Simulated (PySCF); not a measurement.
An unknown is described by computed data only.

Formula: C6H12O2.

| Item | Value |
| --- | --- |
| 1H NMR | chemical shifts (computed TMS as zero) by class: 4.17 (2 H), 2.33 (1 H), 1.17 (3 H), 1.12 (6 H) ppm [GIAO PBE/pcSseg-1] |
| Dipole | 1.73 D [PBE/pcSseg-1] |
| 13C NMR | chemical shifts (computed TMS as zero) by class: 178.1 (1 C), 62.4 (1 C), 37.5 (1 C), 21.3 (2 C), 15.9 (1 C) ppm [GIAO PBE/pcSseg-1] |
| Rotational structure | rotational constants A, B, C: 4.068, 1.186, 1.037 GHz [PBE0-D3(BJ)/def2-SVP] |
| NMR, other nuclei | isotropic shieldings of nuclei other than C and H, by class: -87 (1 O), 105 (1 O) ppm [GIAO PBE/pcSseg-1] |

The electronic properties come from PySCF, for the isolated species, density fitting. Levels stand in brackets. The structure is a single PBE0-D3(BJ)/def2-SVP conformer in the gas phase; no vibrational or solvent corrections. NMR classes are plain means over equivalent atoms (diastereotopic ones count apart unless rotation or inversion swaps them), as if these changed places fast.

Question: What is the compound? Reason from the data.

Answer: Numbering: `[CH3:1][CH2:2][O:3][C:4](=[O:5])[CH:6]([CH3:7])[CH3:8]`. Its formula, C6H12O2, gives 1 degree of unsaturation: 0 rings and 1 π bond in the structure found. 6 carbons fall into 5 classes; from least to most shielded: ester carbonyl carbon [C4] (178.1 ppm), sp3 carbon bound to oxygen [C2] (62.4 ppm), sp3 carbon next to a carbonyl [C6] (37.5 ppm), methyl carbon [C7/C8] (21.3 ppm, 2 C, up to 4.0 ppm apart in this geometry), methyl carbon [C1] (15.9 ppm). Hydrogen classes from least to most shielded: 2 H on an sp3 carbon bound to oxygen, C2 (4.17 ppm, a mean of values up to 1.2 ppm apart in this geometry), 1 H on an sp3 carbon next to a carbonyl, C6 (2.33 ppm), 3 H on a methyl carbon, C1 (1.17 ppm, a mean of values up to 0.8 ppm apart in this geometry), 6 H on 2 methyl carbons, C7/C8 (1.12 ppm, a mean of values up to 0.9 ppm apart in this geometry). The other shieldings belong to: -87 ppm, ester carbonyl oxygen [O5]; 105 ppm, ester single-bonded oxygen [O3]. The optimised geometry has point group C1 and is an asymmetric top. Structure: ethyl isobutanoate (`CCOC(=O)C(C)C`). Computed isomers that give other values at the same levels: `CC(=O)CC(C)(C)O` (rotational constant A: 3.500 GHz; this holds for the one conformer computed); `CCCOC(=O)CC` (rotational constant A: 6.078 GHz; this holds for the one conformer computed); `CCCC(=O)OCC` (rotational constant A: 5.555 GHz; this holds for the one conformer computed). The assignments are read from this structure; whether some other isomer fits the data as well wasn't checked.

Conformer computed: `[CH3:1][CH2:2][O:3][C:4](=[O:5])[CH:6]([CH3:7])[CH3:8]`: C1–C2–O3–C4 85°, C2–O3–C4–O5 -1°, O3–C4–C6–C7 168°.

Wall time of the runs with 20 atoms in the input: PBE/pcSseg-1 NMR shielding, 49 s; PBE0-D3(BJ)/def2-SVP geometry optimisation (4 runs), 67 s to 3.3 min each. They ran on one thread (processor not recorded). This isn't a like-for-like benchmark.
